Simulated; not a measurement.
`C=C[SiH2][SnH3]` + `[SH][GeH3]` → `C=C[SiH2][S][GeH3]` + `[SnH4]`  (cleavage of the Si–Sn bond)

Program: an electronic-structure code. Geometries: PBE0-D4/def2-TZVP. ΔE: electronic, gas phase. CCSD(T)/CBS adds triple-zeta CCSD(T) − MP2 to the extrapolated MP2 energy (def2 sets, frozen cores). DFT in def2-TZVPP. def2 core potentials past Kr. For Ge, Sn outer-core shells are correlated without core-valence functions, which leaves a few kJ/mol of doubt a bond. Scalar relativity is left out up to krypton. Each species was taken in one conformer, which may not be the lowest.

```csv
level,ΔE (kcal/mol)
PBE,-7.1
MP2/def2-QZVPP,-11.2
SCS-MP2/def2-QZVPP,-10.7
CCSD/CBS(def2),-9.2
```

What does CCSD(T)/CBS give? (Best estimate.)

The program gave: -9.7 kcal/mol. The listed levels differ from it by 2.6, -1.5, -1.0, 0.5 kcal/mol.

Largest T1 diagnostic among the species: 0.013.

From PBE to PBE0 (25 % exact exchange), in def2-TZVPP and without D4, ΔE moves by −1.1 kcal/mol. The D4 term adds −2.6 kcal/mol with B3LYP and −1.4 kcal/mol with PBE0; it sums over pairs of atoms, weighted by their polarisabilities, and B3LYP, whose exchange is more repulsive, gets the larger term. In def2-TZVPP, CCSD(T) changes the Hartree–Fock value by −0.7 kcal/mol (the triples alone add −0.5 kcal/mol) and MP2 changes it by −2.0 kcal/mol.

B3LYP here is the variant with VWN-RPA as its local correlation; programs differ in this.

CCSD(T)/CBS has its own doubt, a few kJ/mol and more with outer-core shells, so smaller differences from it don't rank the levels.

Wall-clock times of runs on species here (5 to 13 atoms): PBE0-D4/def2-TZVPP single point (4 runs), 0.6 to 2.5 s each on 2 to 4 threads, plus one NVIDIA H100 GPU for one of the runs; PBE0-D4/def2-TZVP vibrational analysis (3 runs), 22 to 61 s each on 2 to 3 threads, plus one NVIDIA H100 GPU for one of the runs. They ran on AMD EPYC 7R13 or Intel Xeon 6975P-C (where recorded). Some hosts and some GPUs were shared with other jobs. The program was a development build.
